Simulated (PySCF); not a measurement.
1,4-dioxane (C4H8O2), SMILES C1COCCO1, here in the twist-boat conformation (D2, no centre of inversion), not the lower-energy chair that the molecule normally takes. Atoms are numbered in the order given.

```xyz
14

C      1.1343    -0.6747     0.3502
C      1.1343     0.6747    -0.3502
O      0.0000     1.4457     0.0000
C     -1.1343     0.6747     0.3502
C     -1.1343    -0.6747    -0.3502
O      0.0000    -1.4457     0.0000
H      2.0310    -1.2489     0.0660
H      1.1717    -0.5180     1.4464
H      2.0310     1.2489    -0.0660
H      1.1717     0.5180    -1.4464
H     -1.1717     0.5180     1.4464
H     -2.0310     1.2489     0.0660
H     -2.0310    -1.2489    -0.0660
H     -1.1717    -0.5180    -1.4464
```
Charge 0, spin multiplicity 1.

Geometry optimised at ωB97X-D3(BJ)/def2-SVP. Other conformers were not sampled.

Level of theory: PySCF with M06-2X/def2-TZVP.

Symmetry labels are those of the subgroup D2 that the program uses (full group D2).

Computed valence orbital energies around the gap with their symmetry:
```csv
orbital,symmetry,energy (eV)
HOMO−7,B2,-13.51
HOMO−6,B1,-12.71
HOMO−5,B3,-12.53
HOMO−4,B2,-12.53
HOMO−3,A,-12.16
HOMO−2,A,-9.61
HOMO−1,B1,-9.29
HOMO,B3,-8.69
LUMO,A,1.87
LUMO+1,B1,2.56
LUMO+2,B3,2.75
LUMO+3,A,3.11
```
